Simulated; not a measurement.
The numbers below are computed, except where a source is named.
Ba I, configuration [Kr] 4d10 5s2 5p5 6s2 7s1 (not the ground configuration). Code: a radial shooting solver on a logarithmic mesh with Libxc functionals. Model: Dirac Kohn-Sham, PBE, spin-unpolarised, spherical densities, finite nucleus; open shells fill j = l - 1/2 first; Fermi nuclear charge, rms radius 4.8378 fm.

Unscreened Slater integrals over Kohn-Sham orbitals (eV). Large and small components are both included.

| integral | value |
|---|---|
| F0(7s1/2,7s1/2) | 2.3769 |
| F0(7s1/2,6s1/2) | 2.9307 |
| G0(7s1/2,6s1/2) | 0.13166 |
| F0(7s1/2,5p3/2) | 3.0859 |
| G1(7s1/2,5p3/2) | 0.070645 |
| F0(7s1/2,5p1/2) | 3.0909 |
| G1(7s1/2,5p1/2) | 0.065005 |
| F0(6s1/2,6s1/2) | 5.9809 |
| F0(6s1/2,5p3/2) | 7.3434 |
| G1(6s1/2,5p3/2) | 0.63519 |
| F0(6s1/2,5p1/2) | 7.3816 |
| G1(6s1/2,5p1/2) | 0.56609 |
| F0(5p3/2,5p3/2) | 12.965 |
| F2(5p3/2,5p3/2) | 7.0091 |
| F0(5p3/2,5p1/2) | 13.226 |
| G2(5p3/2,5p1/2) | 7.1122 |
| F0(5p1/2,5p1/2) | 13.510 |

Time and hardware: the run behind this took 0.16 s on one thread (processor not recorded).
